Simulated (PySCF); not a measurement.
Isomers of C6H9NS. Method used: PBE0-D3(BJ)/def2-SVP geometry optimisation, gas phase in PySCF. One conformer each; no zero-point energy, no entropy. No frequencies were run at this level. Point groups hold within 0.08 Å.

Question: Rank from lowest to highest electronic energy at this level (kcal/mol).
A. `[CH3:1][CH:2]([CH3:3])[c:4]1[cH:5][cH:6][s:7][n:8]1` with C1–C2–C4–C5 -63°
B. `[H]/[N:1]=[CH:2]\[C@H:3]1[CH2:4][CH2:5][C:6](=[S:7])[CH2:8]1` with N1–C2–C3–C4 116°, C2–C3–C4–C5 83°, C3–C4–C5–C6 28°, C4–C5–C6–S7 171°, C5–C6–C8–C3 -14°

Answer: A (0.0), B (16.5).

As drawn, the lower has an aromatic ring, which the higher lacks; the higher has a C=N bond, an N–H bond and a C=S bond, which the lower lacks.

```tsv
SMILES	E (Eh)	E rel (kcal/mol)	dipole (D)	point group	A, B, C (MHz)
CC(C)c1ccsn1	-686.19148	0.0	2.25	Cs	3927, 1072, 1030
[H]/N=C\[C@H]1CCC(=S)C1	-686.16522	16.5	3.10	C1	3620, 986.2, 889.0
```

How do the relative energies change in single points at PBE0/def2-SVPD (no added dispersion term) on the same geometries?

```tsv
SMILES	PBE0-D3(BJ)/def2-SVP (kcal/mol)	PBE0/def2-SVPD (kcal/mol)	shift
CC(C)c1ccsn1	0.0	0.0	0.0
[H]/N=C\[C@H]1CCC(=S)C1	16.5	15.6	-0.9
```

Each column counts from its own lowest isomer. The order is unchanged; the largest shift is 0.9 kcal/mol.

Wall-clock times with 17 atoms in the input: PBE0-D3(BJ)/def2-SVP geometry optimisation (2 runs), 69 to 74 s each; TDDFT PBE0/def2-SVPD (2 runs), 61 s to 3.8 min each. They ran on one thread (processor not recorded). The times give a sense of scale, and aren't a controlled comparison.
